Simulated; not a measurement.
PBE against PBE0 for [TiCl3(OH)]+. Each level is taken at its own relaxed geometries (where no basis is named, def2-TZVP; DFT functionals carry a dispersion term only where D3 is named).

The structure compared is the lowest at PBE0 among those that both levels reach and that pass the checks made (modes over 15 cm⁻¹, clear bonding, no singlet with degenerate open orbitals and, where defined, T1 under 0.022 for singlets or 0.03 for open shells and <S²> within 0.1 of the pure value). Its geometry at PBE0:

```xyz
6

Ti     0.1475    -0.2194    -0.1250
Cl     2.0392     1.0151    -0.2262
Cl     1.2913    -0.6321     1.7813
Cl     0.0138    -1.8309    -1.4972
O     -1.2919     0.6729     0.0708
H     -2.1999     0.9944    -0.0037
```
Charge +1, spin multiplicity 2.

```
quantity                                                PBE  r2SCAN  B3LYP (VWN5)   PBE0  PBE − PBE0
----------------------------------------------------  -----  ------  ------------  -----  ----------
shortest Cl–Ti bond of the doublet (Å)                2.143   2.132         2.137  2.121      +0.022
longest Cl–Ti bond of the doublet (Å)                 2.273   2.265         2.278  2.261      +0.012
mean O–H bond of the doublet (Å)                      0.977   0.969         0.969  0.966      +0.011
mean O–Ti bond of the doublet (Å)                     1.729   1.719         1.719  1.705      +0.024
highest mode of the doublet (cm⁻¹)                     3679    3767          3765   3822        -143
harmonic zero-point energy of the doublet (kcal/mol)  10.03   10.34         10.35  10.54       -0.51
```

Open shells are unrestricted. Only some starts were tried; other isomers or loose complexes may lie lower. Multiplicity 4 is left out (borderline bonding at PBE0). Modes are matched by rank, not by symmetry. The multiplicity alone is fixed; the levels may sit in different spatial states. 

PBE0 is itself an approximate functional, so these are differences between two approximations. Differences are taken before rounding.
Like structures have the same bonds, angles within 12° and torsions within 30°; open shells and d-metal species must also agree within 0.045 Å and 12 % in the top mode, and such a diatomic may not be both longer by over 0.015 Å and stiffer by over 3 % at one level, to screen out the grossest mismatches of electronic state.
Bonds are judged by distance (1.2 times the sum of covalent radii, 1.32 for bridging hydrogen, 1.5 where pieces are held stiffly; atoms across a flat four-ring of two O, N, S or halogen bridges, and doubly bridged s-block atoms, are not joined).
